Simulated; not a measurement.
CH8GeSi: structure from calculated spectroscopic constants

These gas-phase data were calculated for one isomer of CH8GeSi at PBE0-D4/def2-SVP (harmonic, unscaled wavenumbers; equilibrium rotational constants with average atomic masses):

| Quantity | Value |
| --- | --- |
| rotational constants | 12.64, 2.174, 1.965 GHz |
| all wavenumbers above 1500 cm⁻¹ | 3170, 3168, 3061, 2216, 2212, 2151, 2144, 2139 |

Candidates:

(1) `C[SiH2][GeH3]`, a singlet
(2) `[SiH3][CH2][GeH3]`, a singlet

Q: Assign the data to one candidate and say why.

A: Candidate (1). 3 modes lie between 2750 and 3290 cm⁻¹, one for each C–H bond, while (2) has 2.

The same quantities for all candidates:

```
     rotational constants (GHz)                     wavenumbers above 1500 cm⁻¹  E above the lowest, PBE0-D4/def2-SVP (kcal/mol)
(1)         12.64, 2.174, 1.965  3170, 3168, 3061, 2216, 2212, 2151, 2144, 2139                                              0.0
(2)         17.34, 1.969, 1.869  3148, 3079, 2229, 2228, 2224, 2158, 2156, 2152                                              8.0
```

Harmonic stretches to hydrogen usually lie a few per cent above observed fundamentals. Programs: an electronic-structure code.

Time and hardware: 4 timed runs behind this (inputs of 11 atoms) took 13 s to 1.7 min of wall time each, on 2 threads of Arm Neoverse V2. Launch command: `dft run input.yaml --threads 2 --pin off --max-ram 5220MiB --events-out events.jsonl --progress --plain --runs-dir runs`. The hosts were shared, so the times are rough. The program was a development build.
